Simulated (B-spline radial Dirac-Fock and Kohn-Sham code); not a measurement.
Model: multi-electron Dirac-Fock with separately optimised hole states, Breit and Lamb-shift corrections added in first order. Program: an atomic code on a B-spline grid. No correlation.

Q: An atom or ion in its tabulated ground configuration has these computed binding energies (the last is its least bound level). Which is it?

| level | binding energy (eV) |
| --- | --- |
| K | 183893.4 |
| L1 | 42163.3 |
| L2 | 41143.9 |
| M1 | 15539.3 |
| M2 | 15087.8 |
| M3 | 12727.8 |
| M4,5 | 11840.9 |

A: Mt⁸²⁺: Z = 109 with 27 electrons, [Ar] 3d9. The hydrogen-like estimate √(E/Ry) = 116.3 for the K level lies 7.3 above Z (screening lowers it, relativity raises it); the outermost level, at 11840.9 eV, fixes the charge.

Q: An atom or ion in its tabulated ground configuration has these computed binding energies (the last is its least bound level). Which is it?

```tsv
level	binding energy (eV)
K	149349.7
M2	7393.6
M4	5185.2
M5	4899.8
N5	1228.2
O6,7	142.8
P3	138.3
```

A: No⁸⁺: Z = 102 with 94 electrons, [Rn] 5f8. The hydrogen-like estimate √(E/Ry) = 104.8 for the K level lies 2.8 above Z (screening lowers it, relativity raises it); the outermost level, at 138.3 eV, fixes the charge.
